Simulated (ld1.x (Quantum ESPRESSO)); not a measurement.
## Pseudopotential generation for ytterbium (Yb): RRKJ, Wu–Cohen, scalar-relativistic.

* Element: Yb
* Generator: ld1.x (Quantum ESPRESSO) 7.5
* Type: norm-conserving RRKJ (Kleinman–Bylander form)
* Functional: Wu–Cohen
* Relativity: scalar-relativistic
* Frozen core: [Kr] 4d10 5s2
* Valence charge: 22
* Reference configuration: 4f14 5p6 5d1 6s1 6p0
* Partial waves: 6s (bound): rc 2.75 bohr; 5p (bound): rc 1.90 bohr; 5d (bound): rc 2.15 bohr; 4f (bound): rc 0.70 bohr
* Local potential: the f channel
* Core correction: none

All-electron outer shells of the reference configuration (Wu–Cohen, scalar-relativistic, ld1.x):

```
shell  level (eV)  outermost node (bohr)  outermost maximum (bohr)
   4d     -177.63                   0.24                      0.49
   5s      -54.62                   0.58                      1.07
   5p      -27.17                   0.62                      1.24
   6s       -3.96                   1.47                      3.28
   4f       -2.78                      –                      0.49
   6p       -1.20                   1.82                      4.72
   5d       -0.68                   0.70                      2.17
```

Problem. Is a potential produced?

Solution. No. ld1.x (Quantum ESPRESSO) 7.5 stopped with "compute_chi: n is too large": the Bessel-function wave could not be built (negative determinant in compute_phi), and the routine for χ then failed on it.

Cost: the run behind this lasted 0.22 s of wall time on one thread (processor not recorded).
